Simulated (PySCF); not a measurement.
C₄H₉NO₂.
Geometry (PBE0-D3(BJ)/def2-SVP, Å), atoms numbered from 1 in this order:
```xyz
16
C4H9NO2 angstrom
C     -0.8066   -0.9004   -1.1608
C     -0.0061   -0.2471   -0.0398
C      1.1360    0.5993   -0.5896
C      0.4777   -1.2611    0.9787
N     -0.9674    0.7320    0.6520
O     -1.2054    0.5719    1.8245
O     -1.4273    1.6120   -0.0383
H     -0.1526   -1.5785   -1.7278
H     -1.6438   -1.4891   -0.7566
H     -1.2066   -0.1393   -1.8436
H      0.7537    1.3665   -1.2756
H      1.6874    1.0943    0.2239
H      1.8380   -0.0479   -1.1350
H      1.1520   -1.9711    0.4775
H     -0.3594   -1.8214    1.4153
H      1.0262   -0.7765    1.7975
```

Method used: PySCF 2.14.0, density-fitted response routines, TDDFT B3LYP/def2-SVPD, vertical, gas phase, core orbitals frozen in the response.

Kohn–Sham orbitals with the atoms that hold most of them (Löwdin shares over 4%, at most four atoms; ? is withheld):

```
orbital  ε (eV)                            atoms
 HOMO-3  -10.04   C4 23%, C2 20%, C3 14%, C1 12%
 HOMO-2   -8.92           O7 44%, O6 40%, N5 12%
 HOMO-1   -8.49                                ?
   HOMO       ?                                ?
   LUMO   -2.06           N5 38%, O6 29%, O7 27%
 LUMO+1    0.16    C1 14%, C3 14%, C4 13%, H8 9%
 LUMO+2    1.17  C1 13%, H9 13%, C3 12%, H12 12%
```

Q: Which atoms hold the HOMO-1, and with what shares?

A: O7 (bonded to N) 38%; O6 (bonded to N) 27%; N5 (bonded to C and 2 O) 14%; C2 (bonded to 3 C and N) 11%. By element: oxygen 65%, nitrogen 14%, carbon 11% or more.

Q: Give the leading atoms of the HOMO.

A: O6 (bonded to N) 48%; O7 (bonded to N) 38%; N5 (bonded to C and 2 O) 4%. By element: oxygen 87%, nitrogen 4%.

Q: What is the HOMO energy, and the HOMO–LUMO gap?

A: ε(HOMO) = -8.33 eV; the gap is 6.28 eV (0.2306 hartree).

Q: How does S1 compare with the orbital gap of 6.28 eV?

A: S1 is at 4.31 eV (f = 0.0001), 1.96 eV below the gap, made of HOMO→LUMO (99%). 

Q: One configuration dominates each of S1 and S2. Which, and how do the shares of the two leading atoms of either orbital change from the occupied to the empty one?

A: 
- S1 (4.31 eV, f 0.0001), HOMO→LUMO (99%): O6 48% → 29%, O7 38% → 27%, N5 4% → 38%
- S2 (4.59 eV, f 0.0001), HOMO-1→LUMO (99%): O7 38% → 27%, O6 27% → 29%, N5 14% → 38%

Timing: the TDDFT B3LYP/def2-SVPD run behind this (16 atoms in its input) needed 32 s of wall time on one thread of Intel Xeon Platinum 8559C, with a peak memory of 0.97 GiB. The host was shared, so the time is rough.
